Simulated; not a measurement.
All-electron atom: Bk3+ in [Rn] 5f7.5 7p0.5 (fractional occupations, a model configuration). Calculated with a radial shooting solver on a logarithmic mesh with Libxc functionals: Dirac Kohn-Sham, PBEsol, spin-unpolarised, spherical densities, finite nucleus; open shells fill j = l - 1/2 first; Fermi nuclear charge, rms radius 5.82 fm (estimated from 0.836 A^(1/3) + 0.57 fm).

Spin-orbit splittings of the eigenvalues, e(l+1/2) - e(l-1/2), with zeta = 2 splitting/(2l+1) and mean radii in bohr:

shell  occ.  splitting (eV)  zeta (eV)  <r> j=l-1/2  <r> j=l+1/2
2p        6            4993       3329      0.04177      0.05271
3p        6            1166      777.6       0.1271       0.1467
3d       10           229.3      91.71       0.1261       0.1318
4p        6           312.3      208.2       0.2910       0.3289
4d       10           56.34      22.54       0.3234       0.3345
4f       14           15.33      4.380       0.3190       0.3243
5p        6           78.82      52.55       0.6215       0.7015
5d       10           11.78      4.711       0.7722       0.7997
5f      7.5           1.618     0.4624        1.130        1.159
6p        6           13.39      8.929        1.445        1.670
7p      0.5           2.293      1.529        3.461        3.879

Run time: the calculation behind this took 0.27 s of wall time on one thread (processor not recorded).
